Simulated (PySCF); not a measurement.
# Frontier orbitals and the lowest excitations

Species: C2H8N2Si.
Structure used (PBE0-D3(BJ)/def2-SVP), in Å, numbered top down from 1:
```
atom  x, y, z in Å
C1    -1.2245    0.0485   -0.2640
C2    -0.3945   -1.1868    0.0838
N3     0.9911   -0.8233   -0.1631
Si4    1.2382    0.8719    0.1317
N5    -0.4688    1.1916    0.2219
H6    -1.3907    0.0790   -1.3608
H7    -2.2166   -0.0150    0.2156
H8    -0.7074   -2.0407   -0.5417
H9    -0.5826   -1.4666    1.1409
H10    1.6757   -1.5411    0.0360
H11    1.9890    1.5528   -0.9761
H12    1.9669    1.2333    1.3935
H13   -0.8845    2.0974    0.0470
```

Computed with TDDFT B3LYP/def2-SVPD, vertical, gas phase, core orbitals frozen in the response (PySCF 2.14.0, density-fitted response routines).

Frontier orbitals with the atoms that hold most of them (Löwdin shares over 4%, at most four atoms; ? is withheld):

| orbital | ε (eV) | atoms |
| --- | --- | --- |
| LUMO+2 | 1.23 | Si4 33%, H11 8%, H12 8%, C2 8% |
| LUMO+1 | 0.35 | Si4 24%, C2 12%, C1 12%, H10 8% |
| LUMO | ? | Si4 36%, H11 14%, H12 14%, H13 8% |
| HOMO | -6.36 | ? |
| HOMO-1 | -6.52 | ? |
| HOMO-2 | -9.29 | Si4 34%, H12 18%, H11 18%, N5 8% |
| HOMO-3 | -9.50 | C2 20%, C1 20%, Si4 13%, N3 9% |

Task: Which atoms hold the HOMO-1, and with what shares?

Result: N5 (bonded to C, Si and H) 27%; N3 (bonded to C, Si and H) 25%; Si4 (bonded to 2 N and 2 H) 13%; H11 (bonded to Si) 7%. By element: nitrogen 51%, silicon 13%, hydrogen 7% or more.

Task: Give the leading atoms of the HOMO.

Result: N3 (bonded to C, Si and H) 33%; N5 (bonded to C, Si and H) 31%; C2 (bonded to C, N and 2 H) 7%; C1 (bonded to C, N and 2 H) 7%. By element: nitrogen 63%, carbon 14%.

Task: What is the LUMO energy, and the HOMO–LUMO gap?

Result: ε(LUMO) = 0.24 eV; the gap is 6.60 eV (0.2426 hartree).

Task: How does S1 compare with the orbital gap of 6.60 eV?

Result: S1 is at 5.57 eV (f = 0.0087), 1.03 eV below the gap, made of HOMO→LUMO (95%). 

Task: One configuration dominates each of S1, S2, S3 and S4. Which, and how do the shares of the two leading atoms of either orbital change from the occupied to the empty one?

Result: 
- S1 (5.57 eV, f 0.0087), HOMO→LUMO (95%): N3 33% → at most 8%, N5 31% → at most 8%, Si4 at most 7% → 36%, H11 at most 7% → 14%
- S2 (5.64 eV, f 0.0046), HOMO-1→LUMO (72%): N5 27% → at most 8%, N3 25% → at most 8%, Si4 13% → 36%, H11 7% → 14%
- S3 (5.77 eV, f 0.0006), HOMO→LUMO+1 (70%): N3 33% → at most 8%, N5 31% → at most 8%, Si4 at most 7% → 24%, C2 7% → 12%
- S4 (5.92 eV, f 0.0070), HOMO-1→LUMO+1 (92%): N5 27% → at most 8%, N3 25% → at most 8%, Si4 13% → 24%, C2 at most 8% → 12%

Hardware: Arm Neoverse V2, one thread, no GPU, shared host. Cost: 52 s of wall time.

One conformer stands for the species.
